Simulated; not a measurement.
(Me2In-mu-NHMe)2 (C₆H₂₀In₂N₂) was relaxed with PBE-D4 (def2-SVP) in these states: charge +1 doublet, neutral singlet. The geometries follow in no particular order.

In the def2 sets In takes a core potential; there is no spin–orbit coupling.

A:

```xyz
30

In   -0.2652    1.4285    0.8393
C    -2.2965    2.1599    0.5795
C     1.7051    1.6361    1.6939
N     0.1998    0.8946   -1.3760
C     1.4855    1.2920   -1.9412
In   -0.1952   -1.3601   -0.9632
C    -2.2046   -1.4948   -1.7833
C     1.8002   -2.1544   -0.7556
N    -0.7489   -0.8131    1.2285
C    -0.0668   -1.5013    2.3200
H    -2.8628    1.4734   -0.0784
H    -2.2540    3.1687    0.1261
H    -2.7813    2.2174    1.5728
H     2.1566    2.5880    1.3548
H     1.6304    1.6384    2.7980
H     2.3415    0.7906    1.3695
H    -0.5640    1.2586   -1.9690
H     2.3204    0.9126   -1.3212
H     1.6197    0.9047   -2.9768
H     1.5819    2.3993   -2.0118
H    -2.8096   -0.6334   -1.4414
H    -2.6648   -2.4405   -1.4384
H    -2.1364   -1.4941   -2.8880
H     2.2767   -2.2213   -1.7522
H     2.3990   -1.4889   -0.1048
H     1.7510   -3.1638   -0.3042
H    -1.7708   -0.9132    1.3439
H    -0.3206   -2.5854    2.3485
H    -0.3576   -1.0909    3.3138
H     1.0314   -1.4076    2.2171
```

B:

```tsv
atom	x (Å)	y (Å)	z (Å)
In1	1.622	0.254	0.440
C2	2.271	2.230	1.111
C3	2.589	-1.681	0.149
N4	0.325	0.619	-1.388
C5	0.561	-0.229	-2.563
In6	-1.640	0.340	-0.286
C7	-2.418	2.348	0.089
C8	-2.484	-1.543	-0.998
N9	-0.339	-0.155	1.509
C10	-0.508	-1.479	2.122
H11	1.408	2.926	1.098
H12	3.060	2.636	0.447
H13	2.674	2.188	2.143
H14	3.422	-1.603	-0.577
H15	2.995	-2.067	1.104
H16	1.851	-2.412	-0.240
H17	0.415	1.607	-1.665
H18	0.463	-1.298	-2.282
H19	-0.167	-0.046	-3.386
H20	1.582	-0.103	-2.993
H21	-1.598	2.999	0.453
H22	-3.218	2.327	0.856
H23	-2.836	2.793	-0.836
H24	-2.830	-1.446	-2.046
H25	-1.711	-2.337	-0.957
H26	-3.343	-1.857	-0.375
H27	-0.482	0.568	2.228
H28	-1.527	-1.636	2.544
H29	0.222	-1.676	2.940
H30	-0.354	-2.270	1.360
```

Q: Judge from the bond lengths which geometry belongs to which state (an estimate).

A: A is the charge +1 doublet (In1–N9 2.326 Å, N4–In6 2.326 Å, In6–N9 2.326 Å); B is the neutral singlet (In1–N9 2.271 Å, N4–In6 2.271 Å, In6–N9 2.271 Å).

Of two timed runs behind this (PBE-D4/def2-SVP relaxation; inputs of 30 atoms), the shorter needed 41 s of wall time and the longer 77 s, on one NVIDIA H100 GPU, with 2 threads of AMD EPYC 7R13. Launch command: `dft run in.yaml --threads 2 --pin off --events-out ev --progress --plain --max-ram 32768MiB --backend cuda --devices 0, --max-vram 18GiB`. The hosts and some GPUs were shared, and the program was a development build.
